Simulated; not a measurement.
Gas-phase electronic energies from the program, PBE0-D4/def2-TZVP geometries. CCSD(T)/CBS is the MP2 limit (def2-TZVPP, def2-QZVPP) plus CCSD(T) − MP2 in def2-TZVPP, frozen cores. DFT in def2-TZVPP. B3LYP here is the variant with VWN-RPA as its local correlation; programs differ in this. HSE06 is defined as in plane-wave codes. For Se outer-core shells are correlated without core-valence functions, which leaves a few kJ/mol of doubt a bond. Scalar relativity is left out up to krypton. Each species was taken in one conformer, which may not be the lowest.

Reaction (cleavage of the P–Si bond): `P[SiH2][SeH]` + `N=C(O)O` → `OC(O)=NP` + `[SiH3][SeH]`

| level | ΔE (kJ/mol) | difference from CCSD(T)/CBS |
| --- | --- | --- |
| LDA (SPW92) | 32.6 | -6.1 |
| PBE-D4 | 41.1 | 2.4 |
| revPBE-D4 | 39.9 | 1.2 |
| BLYP-D4 | 34.1 | -4.6 |
| r2SCAN-D4 | 37.6 | -1.1 |
| B97M-V | 41.3 | 2.6 |
| PBE0-D4 | 40.7 | 2.0 |
| B3LYP-D4 | 34.3 | -4.4 |
| r2SCAN0-D4 | 37.9 | -0.8 |
| HSE06-D4 | 40.7 | 2.0 |
| BHLYP-D4 | 32.8 | -5.9 |
| CAM-B3LYP-D4 | 29.9 | -8.8 |
| ωB97X-V | 33.0 | -5.7 |
| ωB97M-V | 34.1 | -4.6 |
| B2PLYP | 32.6 | -6.1 |
| PBE-QIDH | 36.7 | -2.0 |
| PBE | 40.1 | 1.4 |
| revPBE | 42.3 | 3.6 |
| BLYP | 32.8 | -5.9 |
| PBE0 | 39.7 | 1.0 |
| B3LYP | 32.4 | -6.3 |
| r2SCAN0 | 37.6 | -1.1 |
| HSE06 | 39.6 | 0.9 |
| CAM-B3LYP | 28.6 | -10.1 |
| LC-ωPBE | 36.1 | -2.6 |
| RPA@PBE/def2-TZVPP | 33.0 | -5.7 |
| HF/def2-SVP | 33.3 | -5.4 |
| MP2/def2-SVP | 38.8 | 0.1 |
| CCSD/def2-SVP | 41.0 | 2.3 |
| CCSD(T)/def2-SVP | 39.7 | 1.0 |
| MP2/def2-TZVPP | 35.1 | -3.6 |
| SCS-MP2/def2-TZVPP | 31.6 | -7.1 |
| CCSD/def2-TZVPP | 37.0 | -1.7 |
| CCSD(T)/def2-TZVPP | 36.8 | -1.9 |
| HF/def2-QZVPP | 24.2 | -14.5 |
| MP2/def2-QZVPP | 35.7 | -3.0 |
| SCS-MP2/def2-QZVPP | 32.3 | -6.4 |
| HF/CBS(def2) | 24.0 | -14.7 |
| MP2/CBS(def2) | 36.9 | -1.8 |
| CCSD/CBS(def2) | 38.9 | 0.2 |
| CCSD(T)/CBS | 38.7 | 0 |

Largest T1 diagnostic among the species: 0.014.

From BLYP to BHLYP (50 % exact exchange), in def2-TZVPP and without D4, ΔE moves by −3.3 kJ/mol. In def2-TZVPP, CCSD(T) changes the Hartree–Fock value by +11.3 kJ/mol (the triples alone add −0.2 kJ/mol) and MP2 changes it by +9.5 kJ/mol.

CCSD(T)/CBS has its own doubt, a few kJ/mol and more with outer-core shells, so smaller differences from it don't rank the levels.

Wall-clock times of runs on species here (6 to 9 atoms): BLYP-D4/def2-TZVPP single point (4 runs), 0.95 to 2.8 s each; CCSD(T)/def2-SVP single point (4 runs), 0.95 to 7.5 s each; LC-wPBE/def2-TZVPP single point (3 runs), 1.4 to 3.8 s each; r2SCAN-D4/def2-TZVPP single point (4 runs), 2 to 7.5 s each; MP2/def2-QZVPP single point (4 runs), 7.5 to 29 s each; PBE0-D4/def2-TZVP vibrational analysis (4 runs), 33 s to 3.4 min each. They ran on 2 threads of Arm Neoverse V1 or Arm Neoverse V2 (where recorded). Some hosts were shared, so the times are rough. The program was a development build.
